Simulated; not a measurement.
Reactions of `N#[C][GeH2][C]#N`.

Isolated molecules relaxed with PBE0-D4/def2-TZVP; ΔE leaves out vibrations. CCSD(T)/CBS adds triple-zeta CCSD(T) − MP2 to the extrapolated MP2 energy (def2 sets, frozen cores). This one scheme is used for every species. Functionals use def2-TZVPP. For Ge outer-core shells are correlated without core-valence functions, which leaves a few kJ/mol of doubt a bond. Scalar relativity is left out up to krypton. One conformer a species, not always the lowest.

```tsv
reaction	CCSD(T)/CBS(def2) (eV)
`N#[C][GeH2][C]#N` + H₂O → `N#CO` + `N#[C][GeH3]`	1.06
`N#[C][GeH2][C]#N` + `[SH][GeH3]` → `N#C[S][GeH3]` + `N#[C][GeH3]`	?
`N#[C][GeH2][C]#N` + CH₃OH → `COC#N` + `N#[C][GeH3]`	0.85
`N#[C][GeH2][C]#N` + `C1CCCC1` → `N#CC1CCCC1` + `N#[C][GeH3]`	0.05
```

Problem. Fill in the missing values. (Estimate.)

Solution. The program gave: `N#[C][GeH2][C]#N` + `[SH][GeH3]` → `N#C[S][GeH3]` + `N#[C][GeH3]`: +0.40 eV.

Largest T1 diagnostic: 0.014, for `N#CO`.

Wall times of runs on species here: PBE0-D4/def2-TZVP vibrational analysis (10 runs), 0.8 s to 4.1 min each. They ran on 2 to 4 threads of various AMD EPYC, Arm Neoverse and Intel Xeon processors (where recorded), plus one NVIDIA H100 GPU for one of the runs. Some shared hosts and GPUs; development build.
